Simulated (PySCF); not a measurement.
## Spin–spin coupling constants

Geometry:
```json
{"atom": "Ge1", "x (Å)": "0.374", "y (Å)": "1.624", "z (Å)": "0.452"}
{"atom": "H2", "x (Å)": "0.477", "y (Å)": "1.601", "z (Å)": "1.994"}
{"atom": "H3", "x (Å)": "1.794", "y (Å)": "1.690", "z (Å)": "-0.162"}
{"atom": "C4", "x (Å)": "-0.785", "y (Å)": "3.049", "z (Å)": "-0.163"}
{"atom": "H5", "x (Å)": "-1.794", "y (Å)": "2.913", "z (Å)": "0.252"}
{"atom": "H6", "x (Å)": "-0.852", "y (Å)": "3.030", "z (Å)": "-1.260"}
{"atom": "H7", "x (Å)": "-0.400", "y (Å)": "4.028", "z (Å)": "0.156"}
{"atom": "O8", "x (Å)": "-0.391", "y (Å)": "0.120", "z (Å)": "-0.134"}
{"atom": "C9", "x (Å)": "0.327", "y (Å)": "-1.089", "z (Å)": "-0.249"}
{"atom": "C10", "x (Å)": "-0.431", "y (Å)": "-1.975", "z (Å)": "-1.221"}
{"atom": "C11", "x (Å)": "0.512", "y (Å)": "-1.750", "z (Å)": "1.109"}
{"atom": "H12", "x (Å)": "1.333", "y (Å)": "-0.889", "z (Å)": "-0.677"}
{"atom": "H13", "x (Å)": "-1.432", "y (Å)": "-2.199", "z (Å)": "-0.822"}
{"atom": "H14", "x (Å)": "0.100", "y (Å)": "-2.923", "z (Å)": "-1.394"}
{"atom": "H15", "x (Å)": "-0.556", "y (Å)": "-1.460", "z (Å)": "-2.184"}
{"atom": "H16", "x (Å)": "1.089", "y (Å)": "-1.106", "z (Å)": "1.791"}
{"atom": "H17", "x (Å)": "-0.470", "y (Å)": "-1.939", "z (Å)": "1.570"}
{"atom": "H18", "x (Å)": "1.048", "y (Å)": "-2.707", "z (Å)": "1.018"}
```

Couplings: PBE/pcJ-1 (pcSseg-1 on Ge) (without the spin–dipole term) in PySCF 2.14, geometry PBE0-D3(BJ)/def2-SVP; gas phase, one conformer, non-relativistic. Couplings are averaged over pairs made equivalent by symmetry, fast rotation or ring inversion, so a value needn't be that of the named pair in this geometry, while other rotamers aren't included; one pair stands for each set, and the list holds those of at least 1.5 Hz over up to four bonds, among pairs with at least one H or C atom (others weren't computed).

Isotopes: ¹³C, ¹H, ¹⁷O. Couplings to quadrupolar nuclei such as 17O and 33S are rarely resolved in practice.

| pair | bonds | J (Hz) |
| --- | --- | --- |
| C4, H5 | 1 | ? |
| O8, C9 | 1 | ? |
| C9, C10 | 1 | 34.3 |
| C9, H12 | 1 | 127.8 |
| C10, H13 | 1 | 120.8 |
| H2, H3 | 2 | 24.3 |
| H2, C4 | 2 | 10.4 |
| H2, O8 | 2 | ? |
| C4, O8 | 2 | ? |
| H5, H6 | 2 | -11.8 |
| O8, C10 | 2 | -5.9 |
| O8, H12 | 2 | ? |
| C9, H13 | 2 | -2.9 |
| C10, C11 | 2 | 2.4 |
| H13, H14 | 2 | -12.0 |
| H2, H5 | 3 | ? |
| C4, C9 | 3 | 1.9 |
| H5, O8 | 3 | -2.0 |
| O8, H13 | 3 | -4.2 |
| C10, H16 | 3 | 5.0 |
| H12, H13 | 3 | ? |

**Question.** Estimate the withheld couplings, with signs.

**Answer.** 
- ¹J(C4,H5) = 125.5 Hz (bond length 1.099 Å)
- ¹J(O8,C9) = 25.8 Hz (bond length 1.411 Å)
- ²J(H2,O8) = -1.7 Hz (mean over equivalent pairs that range from -2.9 to -0.5 Hz in this conformer)
- ²J(C4,O8) = -6.2 Hz (angle at Ge1 105°)
- ²J(O8,H12) = -2.6 Hz (angle at C9 110°)
- ³J(H2,H5) = 1.9 Hz (mean over equivalent pairs that range from -1.5 to 7.6 Hz in this conformer)
- ³J(H12,H13) = 6.4 Hz (mean over equivalent pairs that range from 1.7 to 12.8 Hz in this conformer)

Relativistic effects of the heavier atoms present are left out.

Time and hardware: the PBE/pcJ-1 Ge:pcSseg-1 indirect spin-spin coupling run behind this (18 atoms in its input) took 2.1 min of wall time on one thread of AMD EPYC, with a peak memory of 1.4 GiB. The host was shared with other jobs.
